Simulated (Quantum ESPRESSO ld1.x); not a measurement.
All-electron atom: Ar7+ in [Ne] 3s1 (the NIST ground configuration). All-electron calculation, Dirac Kohn-Sham, revPBE, spin-unpolarised, spherical densities, point nucleus. Program: ld1.x of Quantum ESPRESSO 7.5.

Radial electron density D(r) = 4 pi r^2 rho(r):

```
   r/bohr * D(r) (the largest magnitude, 20.8, reaches the edge; | marks zero)
 0.005548 |  *
 0.006941 |    *
 0.008753 |      *
  0.01095 |          *
  0.01381 |              *
  0.01742 |                    *
  0.02179 |                           *
  0.02748 |                                    *
  0.03438 |                                            *
  0.04335 |                                                  *
  0.05424 |                                                      *
   0.0684 |                                                     *
  0.08626 |                                                *
   0.1079 |                                         *
   0.1361 |                                    *
   0.1703 |                                      *
   0.2147 |                                              *
   0.2686 |                                                     *
   0.3388 |                                                   *
   0.4273 |                                       *
   0.5345 |                       *
   0.6741 |          *
   0.8434 |    *
    1.064 |   *
    1.331 | *
    1.678 |*
    2.116 *
    2.648 *
    3.339 *
```

D(r) has 2 maxima, at r = 0.0583, 0.293 bohr, and minima at 0.143 bohr, inside which lie 2.18 electrons.

Time and hardware: the run behind this took 0.71 s (wall time) on one thread of Intel Xeon at 2.6 GHz. The host was shared, so the time is rough.
